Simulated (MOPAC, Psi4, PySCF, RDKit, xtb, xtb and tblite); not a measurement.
Internal rotation in C11H8OS, SMILES O=Cc1cccc(-c2cccs2)c1. Scanned: dihedral O1–C2–C3–C4; all other coordinates were relaxed at GFN2-xTB. Points at φ and −φ are mirror images.

Geometry of the scan point at 40° (Å):
```
21

O      3.2299     2.3964    -0.3135
C      3.3531     1.2165    -0.1184
C      2.2468     0.2626     0.0750
C      1.0913     0.3718    -0.6969
C      0.0809    -0.5610    -0.5497
C      0.2094    -1.5876     0.3660
C      1.3612    -1.7160     1.1487
C      1.4871    -2.7951     2.1079
C      2.4204    -2.9636     3.0963
C      2.2341    -4.1395     3.8484
C      1.1638    -4.8634     3.4302
S      0.3569    -4.1208     2.1122
C      2.3902    -0.7923     0.9682
H      4.3580     0.7579    -0.0066
H      1.0029     1.1873    -1.3982
H     -0.8131    -0.4878    -1.1504
H     -0.5878    -2.3073     0.4835
H      3.2113    -2.2639     3.2965
H      2.8697    -4.4322     4.6649
H      0.7931    -5.7920     3.8163
H      3.3041    -0.8797     1.5360
```

GFN2-xTB (xtb and tblite); MMFF94 // GFN2-xTB (RDKit); PBE/def2-SVP // GFN2-xTB (Psi4); PBE-D3(BJ)/def2-SVP // GFN2-xTB (Psi4); UFF // GFN2-xTB (RDKit); AM1, restricted, heats of formation // GFN2-xTB (MOPAC); PM7, restricted, heats of formation // GFN2-xTB (MOPAC); GFN1-xTB // GFN2-xTB (xtb); RKS-B3LYP/6-31G* = restricted B3LYP/6-31G*, spherical d, density fitting // GFN2-xTB in PySCF; RHF/6-31G* = restricted Hartree-Fock/6-31G*, spherical d, density fitting // GFN2-xTB in PySCF.

Least-squares fit of E(φ) = a0 + Σ (a_n cos nφ + b_n sin nφ), n = 1 to 4, to the 18 scan points, in kcal/mol above the lowest point of each profile (levels whose profile four harmonics don't fit are not listed):

| method | a0 | a1 | b1 | a2 | b2 | a3 | b3 | a4 | b4 | rms of fit |
|---|---|---|---|---|---|---|---|---|---|---|
| GFN2-xTB | 2.71 | 0.14 | 0.00 | -2.77 | 0.00 | -0.01 | 0.00 | 0.20 | 0.00 | 0.02 |
| MMFF94 | 4.10 | 0.14 | 0.00 | -4.23 | 0.00 | 0.09 | 0.00 | 0.39 | 0.00 | 0.06 |
| PBE/def2-SVP | 5.03 | 0.18 | 0.00 | -5.19 | 0.00 | -0.02 | 0.00 | 0.35 | 0.00 | 0.05 |
| PBE-D3(BJ)/def2-SVP | 5.05 | 0.19 | 0.00 | -5.21 | 0.00 | -0.02 | 0.00 | 0.35 | 0.00 | 0.05 |
| UFF | 3.98 | 0.04 | 0.00 | -4.52 | 0.00 | -0.07 | 0.00 | 0.59 | 0.00 | 0.06 |
| AM1 | 1.44 | -0.08 | 0.00 | -1.46 | 0.00 | 0.09 | 0.00 | 0.00 | 0.00 | 0.02 |
| PM7 | 0.99 | -0.20 | 0.00 | -0.86 | 0.00 | 0.09 | 0.00 | -0.04 | 0.00 | 0.03 |
| GFN1-xTB | 2.76 | 0.11 | 0.00 | -2.81 | 0.00 | -0.02 | 0.00 | 0.11 | 0.00 | 0.01 |
| RKS-B3LYP/6-31G* | 4.73 | 0.07 | 0.00 | -5.01 | 0.00 | 0.02 | 0.00 | 0.39 | 0.00 | 0.05 |
| RHF/6-31G* | 4.17 | 0.01 | 0.00 | -4.40 | 0.00 | 0.09 | 0.00 | 0.32 | 0.00 | 0.05 |
